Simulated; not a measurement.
Basis-set extrapolation for C2H7FO2Si2, SMILES `C=C[SiH2][Si](O)(O)F` (PBE0-D4/def2-TZVP geometry, frozen core). Multiplicity 1, RHF reference.

|  | def2-TZVPP | def2-QZVPP |
| --- | --- | --- |
| HF | -907.177360 | -907.211417 |
| MP2 correlation | -1.286072 | -1.389963 |
| CCSD(T) correlation | -1.381236 | not run |

Energies in hartree. Use E(X) = E(∞) + A·exp(−7.88·√X) for Hartree–Fock and E(X) = E(∞) + B·X^(−2.97) for correlation, with X = 3 and 4, and add CCSD(T) minus MP2 of the smaller set to the MP2 limit.

Q: What is the CCSD(T) energy at the basis-set limit?

A: HF limit: -907.211417 + (-0.034057) × 0.13774 = -907.21611. MP2 limit: -1.389963 + (-0.103891) × 0.74074 = -1.46692. Higher-order term: -1.381236 − (-1.286072) = -0.09516. Total: -908.77819 hartree, 137.8 kcal/mol below CCSD(T)/def2-TZVPP.

Wall times of runs on this molecule (14 atoms): PBE0-D4/def2-TZVPP single point, 5.5 s; PBE0-D4/def2-TZVP relaxation, 90 s. They ran on one NVIDIA H100 GPU, with 2 threads of AMD EPYC 7R13. The hosts and some GPUs were shared with other jobs. The program was a development build.
